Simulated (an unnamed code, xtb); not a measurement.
## Two isomers of C4H5ClGe

We compare I, `ClC1=[CH][GeH2][CH]=C1`, a singlet, with II, `Cl[C]1=CC=[CH][GeH2]1`, a singlet. Both are isolated molecules in the gas phase, relaxed with r2SCAN-D4/def2-SVP.

Quicker runs give these differences E(II) − E(I): GFN2-xTB +5.7 kJ/mol; HF/STO-3G +7.1 kJ/mol (at GFN2-xTB geometries); r2SCAN-D4/def2-SVP//GFN2-xTB +9.6 kJ/mol.

Question: Estimate E(II) − E(I) at the level CCSD(T)/def2-SVP + ΔMP2/def2-TZVPP.

Answer: Calculated at CCSD(T)/def2-SVP + ΔMP2/def2-TZVPP: E(II) − E(I) = +10.2 kJ/mol, so structure I lies lower.

How the difference moves with the method:

| level | geometry | E(II) − E(I) (kJ/mol) | departure from the last row (kJ/mol) | job, with rough time for the two |
| --- | --- | --- | --- | --- |
| GFN2-xTB | GFN2-xTB | +5.7 | −4.5 | optimisation |
| HF/STO-3G | GFN2-xTB | +7.1 | −3.1 | single point, 0.46 s |
| r2SCAN-D4/def2-SVP//GFN2-xTB | GFN2-xTB | +9.6 | −0.6 | single point, 3.6 s |
| r2SCAN-D4/def2-SVP | r2SCAN-D4/def2-SVP | +9.2 | −1.0 | optimisation, 21 s |
| HF/def2-SVP | r2SCAN-D4/def2-SVP | +9.2 | −1.0 | part of the CCSD(T) run |
| MP2/def2-SVP | r2SCAN-D4/def2-SVP | +9.8 | −0.3 | part of the CCSD(T) run |
| CCSD(T)/def2-SVP | r2SCAN-D4/def2-SVP | +8.6 | −1.6 | single point |
| CCSD(T)/def2-SVP + ΔMP2/def2-TZVPP | r2SCAN-D4/def2-SVP | +10.2 |  | single point, 49 s |

As drawn, both hold the same kinds of bond in the same numbers.

None of the levels shown reverses the order. The largest departure from CCSD(T)/def2-SVP + ΔMP2/def2-TZVPP is that of GFN2-xTB, 4.5 kJ/mol. The last row adds to CCSD(T) the change of the MP2 difference between the two basis sets, here +1.6 kJ/mol.

With thermal terms from frequencies at re-optimised GFN2-xTB minima (ideal gas, soft modes damped towards free rotors, one conformer each, 298.15 K, 1 atm): on the last row, ΔE + ΔZPE = +10.5, ΔH = +10.8, ΔG = +10.2 kJ/mol.

The correlated steps freeze 18 core orbitals; the filled d shell of Ge is correlated, in a basis made for valence electrons. Codes used: unnamed code, xtb 6.7.1; the last row on 4 threads of Arm Neoverse V1 on a shared host.

Wall-clock times with 11 atoms in the input: unnamed code (10 runs), 0.22 to 17 s each. They ran on 4 threads of Arm Neoverse V1. The machines were shared with other jobs. The unnamed code was a development build.
